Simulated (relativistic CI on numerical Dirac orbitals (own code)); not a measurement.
Slater and spin-orbit integrals, Md⁸⁹⁺

Calculated at this level of theory: Dirac-Coulomb-Breit CI, orbitals from a KLI potential per configuration, model QED, unscaled Slater integrals (own radial code, finite nucleus).

Slater integrals F^k, G^k are unscaled and averaged over j, outside the closed core [Ne]; ζ comes from projecting the Hamiltonian with its Breit term on Σ l·s of the shell.

- 3s.3p: G^1(3s,3p) = 1.019e+06, ζ(3p) = 9.3029e+06 cm⁻¹; <r>(3s) = 0.1188, <r^2>(3s) = 0.01629, <r>(3p) = 0.121, <r^2>(3p) = 0.01713 (bohr units).
- 3p2: F^2(3p,3p) = 783510, ζ(3p) = 9.3046e+06 cm⁻¹; <r>(3p) = 0.121, <r^2>(3p) = 0.01715 (bohr units).
- 3s.3d: G^2(3s,3d) = 686030, ζ(3d) = 1.1179e+06 cm⁻¹; <r>(3s) = 0.1188, <r^2>(3s) = 0.0163, <r>(3d) = 0.1097, <r^2>(3d) = 0.01388 (bohr units).

Averages of the first 10 configurations, taken without configuration mixing, which lowers the lowest level and can move excited configurations by several eV; other configurations of the list can lie among them:

```csv
Configuration,Parity,States,Average energy above the lowest level (eV)
3s2,even,1,4.7
3s.3p,odd,12,1412.1
3p2,even,15,2855.3
3s.3d,even,20,2499.2
3d2,even,45,5011.9
3p.3d,odd,60,3926.9
3p.4s,odd,12,8507.3
3s.4s,even,4,7073.0
3d.4s,even,20,9577.0
3s.4p,odd,12,7658.5
```

The calculation behind this took 1.1 s of wall time on one thread (processor not recorded).
